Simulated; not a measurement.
Program: an electronic-structure code.

Input:

```yaml
crystal:
  lattice:
    - [5.708267, 0.0, 0.0]
    - [0.0, 5.708267, 0.0]
    - [0.0, 0.0, 5.708267]
  atoms:
    - { symbol: O, position: [0.70103723, 1.05972286, 0.87399952] }
    - { symbol: H, position: [0.56292445, 1.03307656, 0.76816847] }
    - { symbol: H, position: [0.84909986, 1.0278141, 0.78825495] }
    - { symbol: O, position: [0.63713243, 0.1978336, 0.31309012] }
    - { symbol: H, position: [0.74028034, 0.33079661, 0.34795709] }
    - { symbol: H, position: [0.63886776, 0.1518555, 0.14810618] }
    - { symbol: O, position: [0.29454326, 0.44951948, 0.41405295] }
    - { symbol: H, position: [0.40333916, 0.49806222, 0.54160969] }
    - { symbol: H, position: [0.39534006, 0.33360027, 0.33134086] }
    - { symbol: O, position: [0.97729887, 0.41963321, 1.01903478] }
    - { symbol: H, position: [1.00548348, 0.24777605, 1.02137213] }
    - { symbol: H, position: [0.93710702, 0.46559952, 0.84864488] }
    - { symbol: Mg, position: [0.07606331, 0.65138548, 0.25017074] }
    - { symbol: Cl, position: [0.79076282, 0.65236144, 0.56388209] }
    - { symbol: Cl, position: [0.23749785, -0.01890712, 1.07195209] }
basis:
  ecutwfc: 420.0
kpoints:
  mp_grid: { grid: [1, 1, 1] }
hamiltonian:
  xc: pbe
  dispersion: d3bj
scf:
  occupations: { method: fermi_dirac, width: 0.02 }
  lower_state_search: "off"
  max_iter: 93
md:
  timestep: 0.5
  n_steps: 25
  ensemble: nve
  temperature: 400.0
  initial_velocities: zero
  seed: 241077
  masses: [{ species: H, mass: 2.014 }]
  friction: 0.01
```

Run as:

```bash
$ dft run input.yaml --threads 1 --pin off --max-ram 3072MiB --backend cpu --events-out ev --progress --plain --runs-dir out
```

Q: What happens when this is run?

A: The input was rejected before any iteration.

```
Error: 2 input errors — fix all and re-run
  1. invalid value for `md.temperature`: is set but nothing consumes it — an nve run with initial_velocities: zero has no temperature; set ensemble: nvt_langevin / nvt_nose_hoover / npt_langevin, or initial_velocities: maxwell_boltzmann, or drop the field
  2. invalid value for `md.friction`: only applies to ensemble: nvt_langevin or npt_langevin — drop it or switch ensemble
```

The PBE-D3(BJ) dynamics run behind this (15 atoms in its input) lasted 0.02 s of wall time on one thread of Arm Neoverse V1. The host was shared with other jobs. The program was a development build.
